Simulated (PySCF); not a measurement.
# Partial charges of Mo(NCH)(CO)5

Species: Mo(NCH)(CO)5, C6HMoNO5 (singlet state).
Cartesian coordinates in Å at the PBE0-D3(BJ)/def2-SVP level; atoms count from 1:
```
atom  x, y, z in Å
Mo1    0.0007   -0.0014   -0.3118
N2    -0.0034   -0.0094    1.8398
C3    -0.0096   -0.0145    2.9940
H4    -0.0171   -0.0190    4.0729
C5     0.0012    0.0052   -2.3059
O6     0.0005    0.0089   -3.4545
C7     2.0480   -0.0170   -0.3315
O8     3.1911   -0.0262   -0.3733
C9    -2.0467    0.0130   -0.3344
O10   -3.1897    0.0213   -0.3774
C11    0.0155    2.0462   -0.3211
O12    0.0238    3.1897   -0.3515
C13   -0.0131   -2.0486   -0.3323
O14   -0.0207   -3.1919   -0.3699
```

Density: PBE0/pcSseg-1 (def2-TZVP on Mo) (PySCF); schemes: Mulliken and ESP-fitted. Isolated species at its PBE0-D3(BJ)/def2-SVP geometry, gas phase. Atoms past krypton carry effective core potentials; spin–orbit coupling is left out.

Task: Give the atomic charges in each scheme.

Result: In e; atoms taken as equivalent share a row and are averaged (×n: the atom named and its like, n in all):

```tsv
atom	environment	Mulliken	ESP-fitted
Mo1	molybdenum bonded to 5 C and N	-0.393	-1.745
N2	nitrogen bonded to C and Mo	-0.370	+0.248
C3	carbon bonded to N and H	+0.126	-0.177
H4	hydrogen on C3	+0.198	+0.320
C5	carbon bonded to Mo and O	+0.344	+0.497
O6	oxygen bonded to C	-0.244	-0.285
C7/C9/C11/C13	carbon bonded to Mo and O	+0.306	+0.560
O8/O10/O12/O14	oxygen bonded to C	-0.221	-0.274
```

Mean size of the charges over all atoms: ESP-fitted 0.472 e, Mulliken 0.270 e. Each set sums to the total charge, 0, to within 0.001 e. The Mulliken scheme counts on each atom the diagonal of the density matrix times the overlap matrix over that atom's basis functions. The ESP scheme is a least-squares fit of atom-centred charges to the potential on four shells outside the van der Waals surface, with the total charge fixed.

Lowest charge. All schemes agree: Mulliken Mo1 (-0.393); ESP-fitted Mo1 (-1.745).

Highest charge. The schemes don't all agree: Mulliken C5 (+0.344); ESP-fitted C7/C9/C11/C13 (+0.560).

Task: How many electrons does the Mulliken scheme count on O10?

Result: Its own charge is -0.221 e, so Z − q = 8.221.

Task: Sum the charges by element, for elements with more than one atom.

Result: 
```json
{"element": "C", "atoms": "6", "Mulliken": "+1.692", "ESP-fitted": "+2.559"}
{"element": "O", "atoms": "5", "Mulliken": "-1.127", "ESP-fitted": "-1.383"}
```

Time and hardware: the PBE0/pcSseg-1 Mo:def2-TZVP NMR shielding run behind this (14 atoms in its input) took 3.1 min of wall time on one thread of AMD EPYC, with a peak memory of 1.4 GiB. The host was shared with other jobs.
